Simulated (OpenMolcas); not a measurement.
Ni2+: moving the ligands

Ni2+ with 6 ligands (cyanide (C-bound)) in octahedral coordination (Oh) at 2.07 Å. A charge of +0.667 e stands 2.8 Å behind each ligand. Ligand basis ANO-RCC-VDZP.
```
Ni    0.0000    0.0000    0.0000
C     2.0700    0.0000    0.0000
N     3.2300    0.0000    0.0000
C     0.0000    2.0700    0.0000
N     0.0000    3.2300    0.0000
C    -2.0700    0.0000    0.0000
N    -3.2300    0.0000    0.0000
C     0.0000   -2.0700    0.0000
N     0.0000   -3.2300    0.0000
C     0.0000    0.0000    2.0700
N     0.0000    0.0000    3.2300
C     0.0000    0.0000   -2.0700
N     0.0000    0.0000   -3.2300
```

```json
{
 "Program": "OpenMolcas",
 "Method": "SS-CASPT2, IPEA 0.25 Eh, imaginary shift 0.1 Eh (closed shells correlated: 3s 3p and the ligand valence shells)",
 "Basis": "ANO-RCC-VTZP [6s5p3d2f1g]",
 "Scalar Hamiltonian": "DKH2, point nucleus",
 "Active space": "8 electrons in 5 orbitals (3d)",
 "State averaging": "2S+1 = 3 even, 10 roots; 2S+1 = 1 even, 15 roots",
 "Spin-orbit coupling": "state interaction with AMFI integrals over the reference wave functions"
}
```

Runs around this geometry, states (labels of O, the rotations of Oh). Energies in cm-1 above the lowest state or level, χT in cm3 K/mol.

| R (Å) | Ground state | First state of that spin | First gap with spin-orbit (degeneracies) | χT at 300 K | First state of another spin |
| --- | --- | --- | --- | --- | --- |
| 2.01 | 3A2 | 3T2 21420 | 10240 (3, 2) | 1.129 | 1E 10270 |
| 2.07 | 3A2 | 3T2 17080 | 11080 (3, 2) | 1.166 | 1E 11150 |
| 2.21 | 3A2 | 3T2 11260 | 10760 (3, 2) | 1.265 | 1E 12450 |

Taking the first state of the same spin as R^-n, n = -ln(11260 / 21420) / ln(2.21 / 2.01) = 6.8 between the shortest and longest distance.

Roots that are degenerate in the reference are averaged as groups; the widest CASPT2 spread within a group is 1200 cm-1 (the 3-fold group of multiplicity 3 near 17100 cm-1 above the lowest state of its run, R = 2.07). Shifts and gaps below about the spread of the groups concerned are not significant. Over all roots computed the reference weight is 0.55 to 0.56 in R = 2.01, 0.55 to 0.56 in R = 2.07, 0.55 to 0.56 in R = 2.21; a low but even weight reflects the number of correlated electrons. A single d shell leaves out the double-shell effect, which counts most for late 3d ions, where the CASPT2 field can be off either way by tens of per cent. Ligand-to-metal charge-transfer states are missing. With cyanide B can be far above the real value. These CASPT2 states fit no ligand-field parameters well, so their order and spin gaps are uncertain. With no ligand orbital active B as a rule stays too high, so bands that hang on it stand too high and its fall with covalency is understated. With one d shell and no ligand orbital active, 10Dq can be off by tens of per cent for divalent 3d ions, low with halides held by bare charges and at times high in hosts, and the orbital part of g and χT goes as 1/10Dq. No π* orbital is active, which lowers the field, and the bond length is a model value, so 10Dq can be off either way by tens of per cent, and charge-transfer states below the high d-d states are missing. Free-ion shares, where given, are those of the reference states; single-state CASPT2 does not remix them (holds for R = 2.07; R = 2.21). No measured value stands beside these numbers; the geometry was imposed, not optimised, and the real ion may take another.

Time and hardware: 3 timed runs behind this (inputs of 13 atoms) took 6.7 to 7.2 min of wall time each, on one thread of Arm Neoverse V1 or Intel Xeon Platinum 8488C (Sapphire Rapids). Launch command: `OMP_NUM_THREADS=1 MOLCAS_MEM=2457 MOLCAS_PROJECT=a pymolcas a.inp > a.log`. The machines were shared with other jobs, which can slow a run.
